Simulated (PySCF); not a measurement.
## Does the structure fit the spectrum?

A compound C$_{5}$H$_{12}$O$_{2}$Si gives the data below (simulated from a calculation) and was assigned the structure `CC[SiH]1OCCCO1`.

13C{1H} NMR (computed): δ 51.7 (CH3, 2C), 2.1 (CH2, 2C), -3.4 (CH).

1H NMR (600 MHz, computed): δ 4.94 (d, 1H), 3.84 (s, 6H), 0.45 (m, 2H), 0.40 (m, 2H), -0.48 (m, 1H).

No relativistic terms, one averaged value for each set of equivalent atoms, no solvent, one computed conformer. Geometry: GFN2-xTB; shieldings: GIAO PBE0/pcSseg-1; PySCF 2.14.0 with density-fitted response routines.

Scale: 1H (σref 31.72) and 13C (σref 186.93) against TMS (reference shieldings calculated alike).

Question: Compare with the shifts computed for the proposed structure, pairing carbons in order of shift.

Answer: Atoms are numbered as in `[CH3:1][CH2:2][SiH:3]1[O:4][CH2:5][CH2:6][CH2:7][O:8]1`. Hydrogens are named by the atom that carries them.

```tsv
atom	computed for proposal	given list	difference
C5	67.3	51.7	+15.6
C7	67.3	51.7	+15.6
C6	36.7	2.1	+34.6
C2	10.4	2.1	+8.3
C1	7.0	-3.4	+10.4
```

The rms difference is 19.3 ppm and the largest +34.6 ppm at C6 (sp3 CH2 in a ring). The proposal also would give 4 carbon signals, not 3. The carbon types in order of shift don't match either: CH2, CH2, CH2, CH2, CH3 for the proposal against CH3, CH3, CH2, CH2, CH in the data. The proposal doesn't fit.

Question: Which isomer fits?

Answer: `O([SiH](OC)C1CC1)C`.

Carbon types of the structure: 1 × CH, 2 × CH2, 2 × CH3, leaving 1 H on heteroatoms. δC 51.7: methyl carbon bonded to O; the inductive effect lowers its shielding. δC 2.1, -3.4: three-membered-ring carbon; carbons of three-membered rings are unusually shielded. δH 3.84: hydrogen on a methyl carbon bonded to O; its carbon carries O, which withdraws density. δH 0.45, 0.40, -0.48: hydrogen on a three-membered-ring carbon; cyclopropane-type protons are shielded by the ring.

Other isomers checked: CO[C@@H]1[C@H]([SiH3])[C@@H]1OC (rms 37.8 ppm).

This is the structure that produced the data.

Shifts are as computed. Against solution values, carbons near 30 ppm lie about +3 ppm off and those near 130 ppm about +5 ppm. Of 1211 compounds with measured shifts, 218 miss one by over three times the rms of a fit or turn the order of signals round; such compounds aren't used in these exercises. No couplings were computed; multiplicities are counted from neighbouring protons, with m where these are inequivalent, close in shift, in a saturated or five-membered ring or joined by F or P, and br s for small geminal =CH2 splittings.

Run times: 3 timed runs behind this (PBE0/pcSseg-1 NMR shielding; inputs of 20 atoms) needed 33 to 62 s of wall time each, on one thread of various Arm Neoverse processors. The hosts were shared, so the times are rough.
